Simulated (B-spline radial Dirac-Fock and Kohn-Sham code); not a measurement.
Bk: non-radiative channels of the N3 vacancy

System: atomic berkelium, configuration 1s2 2s2 2p6 3s2 3p6 3d10 4s2 4p6 4d10 4f14 5s2 5p6 5d10 5f11 6s2 6p6 (an excited configuration).

Level of theory: independent-particle rates on relativistic LDA orbitals of the hole state (multipoles up to L = 3, Coulomb Auger matrix elements, transition energies from Dirac-Fock); a radial atomic solver. Kinetic energies are configuration averages from the vacuum level; the two-hole energies are estimated from single-hole states.

| transition | kinetic energy (eV) | width (meV) | share (%) |
| --- | --- | --- | --- |
| N3-N5O2 | 16.50 | 1400 | 13.4 |
| N3-N4O3 | 39.01 | 503 | 4.8 |
| N3-N5O3 | 95.83 | 1390 | 13.3 |
| N3-N4O4 | 155.3 | 193 | 1.8 |
| N3-N4O5 | 166.5 | 285 | 2.7 |
| N3-N5O4 | 211.3 | 1230 | 11.7 |
| N3-N5O5 | 223.5 | 1460 | 14.0 |
| N3-N5P1 | 291.2 | 218 | 2.1 |
| N3-N5P2 | 315.1 | 191 | 1.8 |
| N3-N5P3 | 326.9 | 157 | 1.5 |
| N3-N6O1 | – | 101 | 1.0 |
| N3-N7O1 | – | 237 | 2.3 |
| N3-N5O6 | 345.0 | 113 | 1.1 |
| N3-N5O7 | 347.2 | 139 | 1.3 |
| N3-N7O2 | – | 180 | 1.7 |
| N3-N6O3 | – | 531 | 5.1 |
| N3-N7O3 | – | 644 | 6.2 |
| N3-N6O5 | – | 80.5 | 0.8 |
| N3-N7O5 | – | 109 | 1.0 |
| N3-O2O3 | 672.9 | 58.6 | 0.6 |
| N3-O3O3 | 750.2 | 73.4 | 0.7 |
| N3-O3O4 | 865.2 | 89.9 | 0.9 |
| N3-O3O5 | 878.1 | 119 | 1.1 |
| N3-O3O7 | 999.3 | 56.1 | 0.5 |

A dash stands for an energy that rests on an unreliable hole state.

Coster-Kronig rates are the weakest part of this model and often come out 1.5 to 2.5 times too large. The listed channels hold 92 % of the non-radiative rate. Summed by principal shells, of 10.4 eV in all: NNO 85.0 %, NNP 8.2 %, NOO 5.5 %, NOP 0.7 %, NNN 0.6 %.

Values without a named source are computed, but for edge energies of neutral atoms, which are taken from tables.
